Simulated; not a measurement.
Reactions of `[NH2][Ga]([NH2])[Cl]`.

Isolated molecules relaxed with PBE0-D4/def2-TZVP; ΔE leaves out vibrations. CCSD(T)/CBS is the MP2 limit (def2-TZVPP, def2-QZVPP) plus CCSD(T) − MP2 in def2-TZVPP, frozen cores. This one scheme is used for every species. DFT in def2-TZVPP. B3LYP here is the variant with VWN-RPA as its local correlation; programs differ in this. Elements past krypton have def2 core potentials. For Br, Ga, Ge, Hf, Mo outer-core shells are correlated without core-valence functions, which leaves a few kJ/mol of doubt a bond. Scalar relativity is left out up to krypton. One conformer a species, not always the lowest.

```json
{"reaction": "`[NH2][Ga]([NH2])[Cl]` + `C[O][Mo]([OH])([F])(=[S])[Cl]` → `[NH2][Ga]([NH2])[OH]` + `C[O][Mo]([F])(=[S])([Cl])[Cl]`", "B3LYP-D4 (kJ/mol)": "60"}
{"reaction": "`[NH2][Ga]([NH2])[Cl]` + `[OH][Hf]([OH])([OH])[Br]` → `[NH2][Ga]([Cl])[Br]` + `[NH2][Hf]([OH])([OH])[OH]`", "B3LYP-D4 (kJ/mol)": "21"}
{"reaction": "`[NH2][Ga]([NH2])[Cl]` + `F[CH2][GeH2][Br]` → `[NH2][Ga]([NH2])[Br]` + `F[CH2][GeH2][Cl]`", "B3LYP-D4 (kJ/mol)": "1"}
{"reaction": "`[NH2][Ga]([NH2])[Cl]` + HBr → `[NH2][Ga]([NH2])[Br]` + HCl", "B3LYP-D4 (kJ/mol)": "-10"}
{"reaction": "`[NH2][Ga]([NH2])[Cl]` + `[SiH3][O][Zn][O][SiH3]` → `[NH2][Ga]([Cl])[O][SiH3]` + `[NH2][Zn][O][SiH3]`", "B3LYP-D4 (kJ/mol)": "0"}
{"reaction": "`[NH2][Ga]([NH2])[Cl]` + `[F][GeH3]` → `[NH2][GaH][NH2]` + `[F][GeH2][Cl]`", "B3LYP-D4 (kJ/mol)": "41"}
{"reaction": "`[NH2][Ga]([NH2])[Cl]` + `COC=O` → `C[O][Ga]([NH2])[Cl]` + `NC=O`", "B3LYP-D4 (kJ/mol)": "-13"}
```

**Question.** Give the CCSD(T)/CBS values in the same order. (An estimate is asked.)

**Answer.** The program gave: 53, 28, 2, -12, 8, 43, -2 kJ/mol.

Largest T1 diagnostic: 0.025, for `C[O][Mo]([OH])([F])(=[S])[Cl]`.

Wall-clock times of runs on species here (2 to 11 atoms): PBE0-D4/def2-TZVPP single point (21 runs), 0.2 to 10 s each on 2 to 4 threads, plus one NVIDIA H100 GPU for 3 of the runs; PBE0-D4/def2-TZVP vibrational analysis (19 runs), 1.5 s to 3.5 min each on 2 to 4 threads, plus one NVIDIA H100 GPU for 4 of the runs. They ran on various AMD EPYC and Arm Neoverse processors (where recorded). Some hosts and some GPUs were shared, and the program was a development build.
